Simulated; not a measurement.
Reactions of `CC(C)(C)I`.

Gas-phase electronic energies from the program, PBE0-D4/def2-TZVP geometries. CCSD(T)/CBS is the MP2 limit (def2-TZVPP, def2-QZVPP) plus CCSD(T) − MP2 in def2-TZVPP, frozen cores. def2 core potentials past Kr. For Ga, I, In, Ti, Zr outer-core shells are correlated without core-valence functions, which leaves a few kJ/mol of doubt a bond. Scalar relativity is left out up to krypton. Each species was taken in one conformer, which may not be the lowest.

```csv
reaction,CCSD/CBS(def2) (kJ/mol)
`CC(C)(C)I` + `C[O][GaH][OH]` → `C[O][GaH][O]C` + `CC(C)I`,71
`CC(C)(C)I` + `[OH][Ti]([SH])([Cl])[Cl]` → `C[O][Ti]([SH])([Cl])[Cl]` + `CC(C)I`,41
`CC(C)(C)I` + `C=C([SiH3])S` → `C=C([SiH3])SC` + `CC(C)I`,14
`CC(C)(C)I` + `O[SiH](F)O[SiH2]F` → `CO[SiH](F)O[SiH2]F` + `CC(C)I`,66
`CC(C)(C)I` + `[NH2][Zr]([F])([F])[F]` → `CC(C)(C)[NH][Zr]([F])([F])[F]` + HI,19
`CC(C)(C)I` + `[F][InH][Cl]` → `C[C](C)(C)[In]([F])[Cl]` + HI,-9
```

Problem. Give the CCSD(T)/CBS values in the same order. (Best estimate.)

Solution. Computed: 74, 42, 15, 69, 20, -9 kJ/mol.

Largest T1 diagnostic: 0.026, for `[OH][Ti]([SH])([Cl])[Cl]`, so its coupled-cluster energy is less sure.

Wall times of runs on species here: PBE0-D4/def2-TZVP vibrational analysis (11 runs), 3.6 s to 3.3 min each. They ran on 2 to 4 threads of various AMD EPYC and Arm Neoverse processors (where recorded), plus one NVIDIA H100 GPU for 3 of the runs. Some shared hosts and GPUs; development build.
